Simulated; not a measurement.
Q: These are the eigenvalues of the occupied orbitals of an atom or ion with whole-number occupations (eV). Calculated with a radial shooting solver on a logarithmic mesh with Libxc functionals: Dirac Kohn-Sham, PBE, spin-unpolarised, spherical densities, finite nucleus; Fermi nuclear charge, rms radius of each element as measured or else 0.836 A^(1/3) + 0.57 fm.

| orbital | eigenvalue |
|---|---|
| 1s1/2 | -93591.86 |
| 2s1/2 | -17324.68 |
| 2p1/2 | -16684.79 |
| 2p3/2 | -14227.00 |
| 3s1/2 | -4604.945 |
| 3p1/2 | -4313.527 |
| 3p3/2 | -3760.194 |
| 3d3/2 | -3281.685 |
| 3d5/2 | -3164.594 |
| 4s1/2 | -1467.230 |
| 4p1/2 | -1339.104 |
| 4p3/2 | -1199.929 |
| 4d3/2 | -990.7810 |
| 4d5/2 | -964.4254 |
| 4f5/2 | -691.4489 |
| 4f7/2 | -685.0217 |
| 5s1/2 | -643.9715 |

Which element is it, and in what charge state? The configuration may be excited. Open shells, if any, fill j = l - 1/2 first.

A: Z = 84, polonium, charge +22: Po22+ in [Kr] 4d10 4f14 5s2. The list shows which subshells hold electrons but not how many an open one holds; the 1s level, -3439.4 hartree, gives Z - s = 82.9 by -(Z - s)^2/2, which with screening and relativity narrows Z to a few neighbours, and the depths of the outer levels then fix element, charge and occupations together.

Run time: the run behind this took 0.13 s of wall time on one thread (processor not recorded).
